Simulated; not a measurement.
All-electron atom: neutral germanium in [Ar] 3d10 4s1 4p2 5p1 (not the ground configuration). Calculated with a radial shooting solver on a logarithmic mesh with Libxc functionals: scalar-relativistic Kohn-Sham, SCAN, spin-polarised, spherical densities, finite nucleus; open shells are filled with parallel spins first; meta-GGA in the generalised Kohn-Sham scheme; Fermi nuclear charge, rms radius 4.0742 fm.

Unscreened Slater integrals over Kohn-Sham orbitals (eV). They are taken over the spin-up orbitals.

| integral | value |
|---|---|
| F0(5p,5p) | 2.8590 |
| F2(5p,5p) | 1.5890 |
| F0(5p,4p) | 3.6224 |
| F2(5p,4p) | 0.62148 |
| G0(5p,4p) | 0.12901 |
| G2(5p,4p) | 0.15864 |
| F0(5p,4s) | 3.6640 |
| G1(5p,4s) | 0.20466 |
| F0(5p,3d) | 3.7761 |
| F2(5p,3d) | 0.16976 |
| G1(5p,3d) | 0.050952 |
| G3(5p,3d) | 0.045723 |
| F0(4p,4p) | 10.044 |
| F2(4p,4p) | 5.2683 |
| F0(4p,4s) | 10.956 |
| G1(4p,4s) | 7.1999 |
| F0(4p,3d) | 13.050 |
| F2(4p,3d) | 2.5992 |
| G1(4p,3d) | 0.99549 |
| G3(4p,3d) | 0.85137 |
| F0(4s,4s) | 12.216 |
| F0(4s,3d) | 15.517 |
| G2(4s,3d) | 1.5252 |
| F0(3d,3d) | 34.213 |
| F2(3d,3d) | 15.915 |
| F4(3d,3d) | 9.9193 |

Derived for the open shells (J is the average intra-shell exchange parameter used in DFT+U). 4p: J = F2/5 = 1.054 eV; in LS coupling 1D lies 6 F2/25 = 1.264 eV above 3P. 5p: J = F2/5 = 0.3178 eV.

The calculation behind this took 0.28 s of wall time on one thread (processor not recorded).
